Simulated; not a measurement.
Og I, configuration [Rn] 5f14 6d10 7s2 7p6 (a chosen configuration; the ground configuration is not known).

Calculated with a radial shooting solver on a logarithmic mesh with Libxc functionals: Dirac Kohn-Sham, OLYP, spin-unpolarised, spherical densities, finite nucleus; Fermi nuclear charge, rms radius 6.14 fm (estimated from 0.836 A^(1/3) + 0.57 fm).

Energy parts (eV):
| part | energy |
|---|---|
| total | -1492733.30 |
| kinetic | 2281071.69 |
| electron-nucleus | -4272062.24 |
| Hartree | 520038.34 |
| exchange-correlation | -21781.08 |

Orbitals (lengths in bohr, moments of r in powers of bohr; <r^-3> diverges for s and p1/2):
| orbital | occ. | eigenvalue (eV) | <r^-3> | <1/r> | <r^4> |
|---|---|---|---|---|---|
| 1s1/2 | 2 | -221528.5 | - | 214.8 | 4.398e-08 |
| 2s1/2 | 2 | -46282.42 | - | 58.89 | 5.037e-06 |
| 2p1/2 | 2 | -45398.40 | - | 60.80 | 2.487e-06 |
| 2p3/2 | 4 | -30629.36 | 91130 | 30.64 | 9.219e-06 |
| 3s1/2 | 2 | -12572.36 | - | 20.23 | 0.0001849 |
| 3p1/2 | 2 | -12079.66 | - | 20.58 | 0.0001448 |
| 3p3/2 | 4 | -8473.873 | 25450 | 12.58 | 0.0003704 |
| 3d3/2 | 4 | -7642.600 | 4633 | 12.48 | 0.0002198 |
| 3d5/2 | 6 | -7072.386 | 2926 | 11.44 | 0.0002750 |
| 4s1/2 | 2 | -3701.608 | - | 8.511 | 0.003451 |
| 4p1/2 | 2 | -3446.124 | - | 8.525 | 0.003243 |
| 4p3/2 | 4 | -2399.665 | 7658 | 5.822 | 0.007196 |
| 4d3/2 | 4 | -1989.940 | 1379 | 5.657 | 0.006668 |
| 4d5/2 | 6 | -1831.888 | 835.4 | 5.284 | 0.007985 |
| 4f5/2 | 6 | -1296.307 | 231.4 | 5.079 | 0.006242 |
| 4f7/2 | 8 | -1248.959 | 207.0 | 4.941 | 0.006784 |
| 5s1/2 | 2 | -1023.211 | - | 3.938 | 0.04794 |
| 5p1/2 | 2 | -903.4082 | - | 3.865 | 0.05075 |
| 5p3/2 | 4 | -591.3355 | 2281 | 2.820 | 0.1098 |
| 5d3/2 | 4 | -413.7156 | 378.4 | 2.625 | 0.1374 |
| 5d5/2 | 6 | -371.4618 | 224.4 | 2.471 | 0.1650 |
| 5f5/2 | 6 | -158.0417 | 49.56 | 2.142 | 0.2832 |
| 5f7/2 | 8 | -148.2036 | 43.66 | 2.086 | 0.3107 |
| 6s1/2 | 2 | -218.8647 | - | 1.803 | 0.7189 |
| 6p1/2 | 2 | -171.6505 | - | 1.706 | 0.8872 |
| 6p3/2 | 4 | -96.9151 | 517.6 | 1.264 | 2.178 |
| 6d3/2 | 4 | -39.4050 | 64.73 | 1.041 | 4.901 |
| 6d5/2 | 6 | -32.3938 | 36.55 | 0.9700 | 6.388 |
| 7s1/2 | 2 | -27.0143 | - | 0.7347 | 19.19 |
| 7p1/2 | 2 | -14.5794 | - | 0.6308 | 36.63 |
| 7p3/2 | 4 | -5.2534 | 52.33 | 0.4275 | 176.1 |

The highest occupied level is 7p3/2 at -5.253 eV. Summed over all electrons, <r^2> = 98.47 bohr^2, which gives a Langevin (diamagnetic) susceptibility term of -78 x 10^-6 cm^3/mol.

Run on one thread of a shared host, so times are rough (Arm Neoverse N1): 0.28 s of CPU time, 0.28 s wall, 15 iterations on 2440 mesh points.
